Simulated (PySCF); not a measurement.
Species: bis(difluoroboryl)methane, CH₂B₂F₄.
Cartesian coordinates in Å at the PBE0-D3(BJ)/def2-SVP level; atoms count from 1:
```
atom  x, y, z in Å
F1    -1.506   -1.205   -1.110
B2    -1.214   -0.130   -0.404
F3    -1.927    0.953   -0.649
C4    -0.054   -0.126    0.639
B5     1.273    0.227   -0.101
F6     1.745    1.459   -0.125
F7     1.961   -0.683   -0.765
H8    -0.256    0.625    1.415
H9     0.037   -1.136    1.067
```

The calculation used PBE0-D3(BJ)/def2-SVP geometry optimisation, gas phase in PySCF.

Take the most abundant isotopes and a rigid rotor. The values belong to one conformer with, in the numbering `[F:1][B:2]([F:3])[CH2:4][B:5]([F:6])[F:7]`, F1–B2–C4–B5 87°, B2–C4–B5–F6 96°.

Q: Give the principal moments of inertia and the rotational constants in MHz.

A: Ia = 122.42, Ib = 311.46, Ic = 383.46 u·Å²; 505379 MHz·u·Å²/I gives A = 4128, B = 1623, C = 1318 MHz.

Q: What kind of rotor is it?

A: An asymmetric top; Ray's κ = -0.783.

Q: What does the inertial defect say?

A: Not planar: Δ = Ic − Ia − Ib = -50.42 u·Å². For a rigid frame Δ = −2 Σ m c², so Σ m c² = 25.21 u·Å² lies off the ab plane: 5.72 from hydrogen and 19.49 from heavier atoms. The atom farthest from that plane is 1.75 Å away.

Q: Give the other two planar moments, Paa and Pbb, and the rms extents of the mass along the axes.

A: Paa = Σ m a² = (Ib + Ic − Ia)/2 = 286.25 and Pbb = Σ m b² = (Ia + Ic − Ib)/2 = 97.21 u·Å². With the mass M = 112.03 u, the rms extents √(P/M) along a, b and c are 1.60, 0.93, 0.47 Å.

Q: Where do the levels up to J = 5 lie, in cm⁻¹?

A: Above 0(0,0):
J = 1: 1(0,1) 0.0981, 1(1,1) 0.1817, 1(1,0) 0.1918
J = 2: 2(0,2) 0.2934, 2(1,2) 0.3677, 2(1,1) 0.3982, 2(2,1) 0.6489, 2(2,0) 0.6498
J = 3: 3(0,3) 0.5842, 3(1,3) 0.6462, 3(1,2) 0.7071, 3(2,2) 0.9432, 3(2,1) 0.9475, 3(3,1) 1.3870, 3(3,0) 1.3870
J = 4: 4(0,4) 0.9682, 4(1,4) 1.0166, 4(1,3) 1.1179, 4(2,3) 1.3348, 4(2,2) 1.3475, 4(3,2) 1.7809, 4(3,1) 1.7813, 4(4,1) 2.4001, 4(4,0) 2.4001
J = 5: 5(0,5) 1.4428, 5(1,5) 1.4783, 5(1,4) 1.6294, 5(2,4) 1.8233, 5(2,3) 1.8517, 5(3,3) 2.2739, 5(3,2) 2.2752, 5(4,2) 2.8925, 5(4,1) 2.8925, 5(5,1) 3.6886, 5(5,0) 3.6886
Those of J = 1 are B + C, A + C and A + B.

Q: Predict some low-J microwave lines.

A: The dipole components are |μa| = 0.00 D, |μb| = 0.13 D, |μc| = 1.79 D. Intensities carry the squares of the components, which stand as 0.00 : 0.01 : 1.00 (a : b : c). Some lines, for components of 0.1 D or more:

```
type  branch         J(Ka,Kc)    MHz  lower level (cm⁻¹)
   c       R  1(1,0) ← 0(0,0)   5751               0.000
   b       R  3(1,3) ← 2(0,2)  10576               0.293
   c       R  3(1,2) ← 2(0,2)  12403               0.293
   b       R  4(1,4) ← 3(0,3)  12962               0.584
   c       Q  4(3,2) ← 4(2,2)  12994               1.347
   b       Q  4(3,1) ← 4(2,2)  13004               1.347
   b       Q  4(3,2) ← 4(2,3)  13374               1.335
   c       R  3(2,2) ← 2(1,2)  17252               0.368
   b       Q  4(4,0) ← 4(3,1)  18552               1.781
   b       R  3(3,1) ← 2(2,0)  22101               0.650
   c       R  4(3,1) ← 3(2,1)  24996               0.947
   b       R  4(4,1) ← 3(3,0)  30371               1.387
```

No frequency check. Zero-point vibration and centrifugal distortion are left out. Quadrupole hyperfine structure (11B) is left out.

Time and hardware: the PBE0-D3(BJ)/def2-SVP geometry optimisation behind this (9 atoms in its input) took 34 s (wall time) on one thread of Arm Neoverse V2, with a peak memory of 0.45 GiB. The host was shared, so the time is rough.
